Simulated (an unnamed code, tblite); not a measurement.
Two members of one family (Series HfX4), computed with the unnamed code in the gas phase; def2 core potentials for Hf, no spin–orbit coupling. Binding counts from free atoms in the multiplicity of their measured ground term, without zero-point energy. Singlets are spin-restricted. Names give formal oxidation states. A dash marks a value that wasn't run or was left out as unsound. The structures are stationary points that may keep the symmetry of their start. Remarks come from the PBE and PBE0 runs and from stability tests at other levels; not every state was tested. HOMO above LUMO (over both spins in singlets and doublets, within one spin in higher multiplets; at PBE or PBE0), or a gap under 0.15 eV within one spin, warns that the state may not be the lowest or that an electron is smeared out.

First: Hf(OH)4 (singlet, charge 0, PBE0-D4/def2-SVP geometry).

```xyz
9

Hf    0.0002    0.0000    0.0000
O    -1.3234    1.2017    0.7309
H    -1.9715    1.7946    1.0995
O    -0.7814   -1.7497   -0.2373
H    -1.1751   -2.6095   -0.3526
O     1.4977   -0.1217    1.2132
H     2.2420   -0.1783    1.8053
O     0.6073    0.6702   -1.7066
H     0.9043    0.9928   -2.5523
```

| level | HOMO (eV) | LUMO (eV) | gap (eV) | vertical IE (eV) | binding per atom (eV) |
| --- | --- | --- | --- | --- | --- |
| PBE-D4/def2-TZVP | -6.73 | -0.58 | 6.15 | 9.69 | 4.62 |
| r2SCAN-D4/def2-TZVP | -7.12 | 0.04 | 7.17 | 9.95 | 4.56 |
| PBE0-D4/def2-TZVP | -8.42 | 0.13 | 8.55 | 10.42 | 4.46 |
| BHLYP-D4/def2-TZVP | -10.06 | 0.61 | 10.67 | – | 4.28 |
| ωB97X-V/def2-TZVP | -10.94 | 1.74 | 12.68 | – | 4.55 |

Metal–donor distances: 4 × O 1.93 Å. Remarks: gap within one spin near zero at PBE or PBE0 (+1 doublet).

Second: Hf(vinyl)4 (singlet, charge 0, PBE0-D4/def2-SVP geometry).

Cartesian coordinates in Å:
```
Hf 0.002 0.000 -0.001
C -0.640 -0.818 -1.932
C 0.100 -0.086 -2.782
H -1.371 -1.522 -2.347
H 0.858 0.637 -2.420
H 0.037 -0.125 -3.879
C 2.109 -0.552 0.271
C 2.011 -1.887 0.384
H 3.092 -0.085 0.402
H 1.045 -2.414 0.256
H 2.844 -2.571 0.603
C -1.224 -0.809 1.630
C -2.461 -0.517 1.193
H -1.118 -1.387 2.555
H -2.628 0.070 0.267
H -3.398 -0.812 1.687
C -0.232 2.181 0.031
C 0.343 2.489 1.206
H -0.578 2.999 -0.612
H 0.706 1.704 1.899
H 0.503 3.506 1.591
```

Q: Estimate the same table for the second.

A: 
| level | HOMO (eV) | LUMO (eV) | gap (eV) | vertical IE (eV) | binding per atom (eV) |
| --- | --- | --- | --- | --- | --- |
| PBE-D4/def2-TZVP | -6.12 | -1.92 | 4.20 | 8.47 | 4.48 |
| r2SCAN-D4/def2-TZVP | -6.39 | -1.73 | 4.66 | 8.63 | 4.39 |
| PBE0-D4/def2-TZVP | -7.41 | -1.02 | 6.39 | 8.96 | 4.39 |
| BHLYP-D4/def2-TZVP | -8.48 | -0.01 | 8.47 | – | 4.23 |
| ωB97X-V/def2-TZVP | -9.78 | 1.09 | 10.87 | – | 4.36 |

Metal–donor distances: 8 × C 2.19 to 2.79 Å. The relaxed triplet lies at 2.03 eV (r2SCAN-D4/def2-TZVP) to 2.21 eV (BHLYP-D4/def2-TZVP) from the singlet. Remarks: gap within one spin near zero at PBE or PBE0 (+1 doublet).

Run times (inputs of 9 to 21 atoms) on Arm Neoverse V2, for example: PBE-D4/def2-TZVP single point in the unnamed code (6 runs), 1.4 to 16 s each on 4 threads; BHLYP-D4/def2-TZVP single point in the unnamed code (3 runs), 2.1 to 37 s each on 4 threads; wB97X-V/def2-TZVP single point in the unnamed code (2 runs), 6.5 to 26 s each on 4 threads; r2SCAN-D4/def2-TZVP single point in the unnamed code (6 runs), 3 to 40 s each on 4 threads; PBE0-D4/def2-TZVP single point in the unnamed code (6 runs), 2.9 s to 2.2 min each on 4 threads; PBE0-D4/def2-SVP relaxation in the unnamed code (2 runs), 17 s to 2.1 min each on 4 threads. The times give a sense of scale, and aren't a controlled comparison. The hosts were shared, so the times are rough. The unnamed code was a development build.
